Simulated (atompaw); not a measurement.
Logarithmic derivatives: Np, PAW (atompaw)

| Property | Result |
| --- | --- |
| Element | Np |
| Generator | atompaw 4.2.0.5 |
| Type | PAW |
| Functional | PBE |
| Relativity | scalar-relativistic |
| Frozen core | [Rn] |
| Valence charge | 7 |
| Reference configuration | 5f5 6d0 7s2 7p0 |
| Partial waves | 7s (bound): rc 3.00 bohr; 7s channel at 1.35 Ry: rc 2.95 bohr; 7p (bound, empty): rc 3.00 bohr; 7p channel at 5.05 Ry: rc 3.00 bohr; 6d (bound, empty): rc 3.00 bohr; 6d channel at 1.35 Ry: rc 3.00 bohr; 5f (bound): rc 3.00 bohr; 5f channel at 0.3 Ry: rc 3.00 bohr |
| Local potential | troulliermartins scheme with l = 4 at 0 Ry, radius 2.85 bohr |
| Core correction | smooth core density matched at 2.20 bohr |
| Augmentation charge | sinc compensation charge, radius 2.50 bohr; PAW radius 3.00 bohr; waves and projectors: custom rrkj vanderbiltortho |

The phase is arctan(r·u′/u) with u = r·R(r), unwrapped; energies in Ry, scanned from -2 to 5 Ry. A pole is an energy at which the radial function vanishes at the test radius. The pseudo phase is shifted by a multiple of π to meet the all-electron one at the reference energy, and phase errors are pseudo minus all-electron; the curves can meet again beyond the range given. Levels narrower than the energy grid can be missing from the lists of poles.

```
channel  radius (bohr)  reference energy (Ry)  poles, all-electron  poles, pseudo  unbroken range about the reference energy with phases within 0.05 rad  phase error 1 Ry above the reference energy (rad)
      s           3.02                  -0.28                 2.48     2.37, 3.61                                                              below 2.7                                             -0.001
      p           3.02                  -0.07          -1.37, 4.28           4.24                                                            -1.0 to 0.6                                             -0.192
      d           3.02                  -0.11                 0.97           0.97                                                              below 3.5                                             +0.000
      f           3.02                  -0.10           0.02, 4.01     0.02, 2.83                                                              below 1.1                                             -0.011
```

Note: ghost states, extra bound levels that the all-electron valence spectrum of the same l lacks: s at -61.4 eV, p at -60.6 eV. A true bound ghost makes a file unfit for plane-wave use.

Phases in the f channel:

```
E (Ry)  all-electron  pseudo
 -2.00         1.360   1.354
 -1.52         1.334   1.329
 -1.04         1.293   1.288
 -0.56         1.194   1.190
 -0.08        -1.256  -1.256
  0.40        -1.824  -1.824
  0.88        -1.990  -2.001
  1.36        -2.322  -2.477
  1.84        -3.370  -4.052
  2.32        -4.241  -4.556
  2.80        -4.502  -4.707
  3.28        -4.616  -4.789
  3.76        -4.685  -4.852
  4.24        -4.736  -4.912
  4.72        -4.783  -4.982
```

The phases are scanned on a grid, which can step over a narrow ghost, so a range of agreement may be shorter than given.

The atompaw run behind this took 61 s of wall time on one thread (processor not recorded).
